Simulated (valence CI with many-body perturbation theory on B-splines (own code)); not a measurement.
# Which ion has this spectrum?

A relativistic CI+MBPT calculation for an atom or ion with 71 electrons gives these levels (eV):

| J | Parity | E | g |
| --- | --- | --- | --- |
| 3/2 | even | 0.000 | 0.75 |
| 5/2 | even | 31.537 | 1.06 |
| 3/2 | even | 33.150 | 1.16 |
| 1/2 | even | 34.880 | 1.79 |
| 9/2 | even | 34.882 | 1.03 |
| 7/2 | even | 34.919 | 1.04 |
| 5/2 | even | 42.143 | 1.21 |
| 7/2 | even | 65.832 | 1.14 |
| 9/2 | even | 67.539 | 1.13 |
| 3/2 | even | 68.684 | 1.11 |
| 1/2 | even | 69.607 | 1.54 |
| 5/2 | even | 69.723 | 1.33 |
| 11/2 | even | 70.484 | 1.09 |
| 5/2 | even | 72.878 | 1.08 |

The energies are calculated, and their last digits are not significant.

Q: Which is it?
A. Mt38+
B. Sg35+
C. Bh36+
D. Ds39+

A: A. Mt38+, ground level (5d3/2^3) J=3/2.

The run behind this took 56 s on one thread of Intel Xeon at 2.3 GHz. The host was shared with other jobs, which can slow a run.
